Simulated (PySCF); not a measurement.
BeBr2(tzH)2, C₄H₆BeBr₂N₆

Geometry:
| atom | x (Å) | y (Å) | z (Å) |
| --- | --- | --- | --- |
| Be1 | 1.188 | 0.004 | 0.870 |
| Br2 | 0.811 | 0.137 | 2.921 |
| Br3 | 2.971 | -0.171 | -0.216 |
| N4 | 0.318 | 1.417 | 0.125 |
| C5 | 0.875 | 2.528 | -0.392 |
| C6 | -0.148 | 3.396 | -0.677 |
| N7 | -1.260 | 2.727 | -0.305 |
| N8 | -0.958 | 1.542 | 0.173 |
| H9 | 1.932 | 2.621 | -0.527 |
| H10 | -0.161 | 4.382 | -1.090 |
| H11 | -2.221 | 3.034 | -0.343 |
| N12 | 0.175 | -1.396 | 0.291 |
| C13 | 0.031 | -2.576 | 0.920 |
| C14 | -0.614 | -3.420 | 0.052 |
| N15 | -0.815 | -2.667 | -1.050 |
| N16 | -0.335 | -1.455 | -0.886 |
| H17 | 0.382 | -2.732 | 1.919 |
| H18 | -0.922 | -4.440 | 0.137 |
| H19 | -1.251 | -2.931 | -1.921 |

Computed, not measured: PySCF 2.14.0, GIAO B3LYP/def2-SVP magnetisability, rotational g tensor and spin-rotation constants, non-relativistic, gas phase. Geometry: GFN2-xTB.

The calculation is non-relativistic, which matters for the atoms heavier than Zn.

**Question.** How diamagnetic is it, and how anisotropic?

**Answer.** Isotropic -2443 × 10⁻³⁰ J/T², or -147.1 × 10⁻⁶ cm³/mol; principal values -2954, -2351, -2023 × 10⁻³⁰ J/T², anisotropy 817 × 10⁻³⁰ J/T² (root of half the summed squared differences of the principal values). The susceptibility is in cgs units.

**Question.** Split it along the inertial axes a, b, c into diamagnetic and paramagnetic parts about the centre of mass, with the quadrupole moment.

**Answer.** 
```tsv
axis	χ (10⁻⁶ cm³/mol)	diamagnetic (10⁻⁶ cm³/mol)	paramagnetic (10⁻⁶ cm³/mol)	summed x² of all electrons (Å²)	quadrupole Θ (D Å)
a	-131.2	-2621.8	2490.5	462.1	+43.43
b	-166.2	-3287.5	3121.3	305.1	-37.38
c	-143.8	-3254.9	3111.0	312.8	-6.04
```
Anisotropies 2χaa − χbb − χcc = +47.6 and 2χbb − χaa − χcc = -57.4 × 10⁻⁶ cm³/mol. Θ is traceless in Buckingham's convention.

**Question.** And the rotational g tensor?

**Answer.** 
| axis | rotational constant (GHz) | g | nuclear part | electronic part |
| --- | --- | --- | --- | --- |
| a | 0.4167 | -0.0078 | 0.4797 | -0.4875 |
| b | 0.3536 | +0.0071 | 0.5256 | -0.5185 |
| c | 0.3486 | +0.0003 | 0.5098 | -0.5094 |

Asymmetric top; isotopes 9Be, 79Br, 12C, 1H, 14N; no vibrational averaging.

Run time: the PySCF run behind this (19 atoms in its input) took 2.8 min of wall time on one thread of Intel Xeon at 2.7 GHz, with a peak memory of 1.5 GiB. The host was shared with other jobs, which can slow a run.
